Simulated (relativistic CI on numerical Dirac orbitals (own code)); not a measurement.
Electric-dipole lines of Fm39+

Calculated at this level of theory: Dirac-Coulomb-Breit CI, orbitals from a KLI potential per configuration, model QED, unscaled Slater integrals (own radial code, finite nucleus).

Configurations in the expansion (outside the closed core [Kr]): 4d10 4f14 5s, 4d10 4f14 5p, 4d10 4f14 5d, 4d10 4f13 5s2, 4d10 4f14 5f, 4d10 4f14 5g, 4d10 4f13 5s 5p, 4d10 4f13 5s 5d, 4d10 4f14 6s, 4d9 4f14 5s2, 4d10 4f14 6p, 4d10 4f13 5s 5f, 4d10 4f14 6d, 4d9 4f14 5s 5p, 4d10 4f13 5s 6s, 4d10 4f14 6f, 4d10 4f14 7s. Double excitations out of closed p, d and f shells are left out; levels of such configurations are missing from the list, as are those of other unlisted configurations, and high levels can miss mixing partners.

```
λ vac (nm)                          Lower                          Upper   A (s⁻¹)        gf  Branching (%)
    2.6013      4d10 4f13 5s2 2F°_5/2 [5]       4d9 4f14 5s2 2D_3/2 [79]  5.82e+12  2.36e+00           99.9
    2.9085      4d10 4f13 5s2 2F°_7/2 [4]       4d9 4f14 5s2 2D_5/2 [75]  4.25e+12  3.23e+00           95.8
    2.9137     4d10 4f13 5s 5p 2G_7/2 [8]    4d9 4f14 5s 5p 2F°_5/2 [82]  3.73e+12  2.85e+00           86.7
    2.9158     4d10 4f13 5s 5p 4D_7/2 [6]    4d9 4f14 5s 5p 4P°_5/2 [80]  4.20e+12  3.21e+00           95.7
    2.9174     4d10 4f13 5s 5p 2G_9/2 [7]    4d9 4f14 5s 5p 2F°_7/2 [81]  3.78e+12  3.86e+00           88.7
    4.5912     4d10 4f13 5s 5p 4D_7/2 [6]   4d10 4f13 5s 5d 4F°_7/2 [37]  1.26e+12  3.18e+00           64.8
    4.6110     4d10 4f13 5s 5p 4D_7/2 [6]   4d10 4f13 5s 5d 2H°_9/2 [35]  1.07e+12  3.41e+00           53.7
    4.6313    4d10 4f13 5s 5p 4G_5/2 [11]   4d10 4f13 5s 5d 4H°_7/2 [42]  1.45e+12  3.74e+00           73.2
    4.6493     4d10 4f13 5s 5p 2G_9/2 [7]   4d10 4f13 5s 5d 4G°_9/2 [40]  8.48e+11  2.75e+00           44.6
    4.6495     4d10 4f13 5s 5p 2G_7/2 [8]   4d10 4f13 5s 5d 4G°_9/2 [40]  8.88e+11  2.88e+00           46.7
    4.6648     4d10 4f13 5s 5p 4D_7/2 [6]   4d10 4f13 5s 5d 4P°_5/2 [34]  1.16e+12  2.26e+00           65.4
    4.6888    4d10 4f13 5s 5p 2G_7/2 [12]   4d10 4f13 5s 5d 2H°_9/2 [48]  1.78e+12  5.87e+00           95.6
    4.6926     4d10 4f13 5s 5p 2G_9/2 [7]  4d10 4f13 5s 5d 4H°_11/2 [38]  1.82e+12  7.20e+00           96.3
    4.7476       4d10 4f14 5p 2P°_1/2 [2]       4d10 4f14 5d 2D_3/2 [10]  1.78e+12  2.40e+00           97.0
    5.5664      4d10 4f13 5s2 2F°_7/2 [4]    4d10 4f13 5s 5p 2F_7/2 [23]  1.56e+12  5.81e+00           99.9
    5.5694      4d10 4f13 5s2 2F°_5/2 [5]    4d10 4f13 5s 5p 2F_5/2 [31]  1.57e+12  4.37e+00           99.7
    5.6237      4d10 4f13 5s2 2F°_5/2 [5]    4d10 4f13 5s 5p 2G_7/2 [30]  1.48e+12  5.61e+00           99.8
    5.6330      4d10 4f13 5s2 2F°_7/2 [4]    4d10 4f13 5s 5p 2G_9/2 [22]  1.47e+12  6.97e+00          100.0
    5.6509      4d10 4f13 5s2 2F°_7/2 [4]    4d10 4f13 5s 5p 2D_5/2 [21]  1.37e+12  3.94e+00           99.9
    5.6629      4d10 4f13 5s2 2F°_5/2 [5]    4d10 4f13 5s 5p 2D_3/2 [29]  1.39e+12  2.67e+00          100.0
    5.7567        4d10 4f14 5s 2S_1/2 [1]       4d10 4f14 5p 2P°_3/2 [3]  9.82e+11  1.95e+00          100.0
    6.7134       4d10 4f14 5d 2D_3/2 [10]      4d10 4f14 5f 2F°_5/2 [32]  9.30e+11  3.77e+00           93.4
    6.7201  4d10 4f13 5s 5d 4H°_11/2 [38]   4d10 4f13 5s 5f 4I_13/2 [88]  9.10e+11  8.63e+00           93.4
    7.3605  4d10 4f13 5s 5d 4H°_13/2 [49]   4d10 4f13 5s 5f 4I_15/2 [96]  7.83e+11  1.02e+01           99.9
    7.4236       4d10 4f14 5d 2D_5/2 [15]      4d10 4f14 5f 2F°_7/2 [33]  7.76e+11  5.13e+00           99.7
    7.6992    4d10 4f13 5s 5p 4F_9/2 [20]  4d10 4f13 5s 5d 4G°_11/2 [54]  4.83e+11  5.15e+00           79.3
    7.7088   4d10 4f13 5s 5p 4G_11/2 [16]  4d10 4f13 5s 5d 4H°_13/2 [49]  6.01e+11  7.50e+00          100.0
    7.7119    4d10 4f13 5s 5p 2G_9/2 [26]  4d10 4f13 5s 5d 2H°_11/2 [65]  5.97e+11  6.39e+00           99.4
    7.9676       4d10 4f14 5p 2P°_3/2 [3]       4d10 4f14 5d 2D_5/2 [15]  5.51e+11  3.15e+00           99.9
    8.1018    4d10 4f13 5s 5p 2G_9/2 [22]  4d10 4f13 5s 5d 2H°_11/2 [58]  4.66e+11  5.51e+00           86.4
```

Terms are leading LS components. Brackets give the number of a level in order of energy, since labels repeat. The list gives strong lines, with weight on those to low levels, without lines whose two gauges differ by over a factor of 2.5. Levels whose partners in the same complex of configurations lie outside the list can be far off, and so can their lines. Rates are taken at the computed energies, electric ones in the length gauge.

At this charge energies of transitions that change n are usually good to better than 1 %, and those within a shell (Δn = 0) to a few per cent.

LS names give the leading component of a level, which can be under half, so a name can repeat, a term be missing and a line seem to break the LS rules.

Cost: the run behind this needed 1.3 s (wall time) on one thread of Intel Xeon Platinum 8375C (Ice Lake). The host was shared with other jobs, which can slow a run.
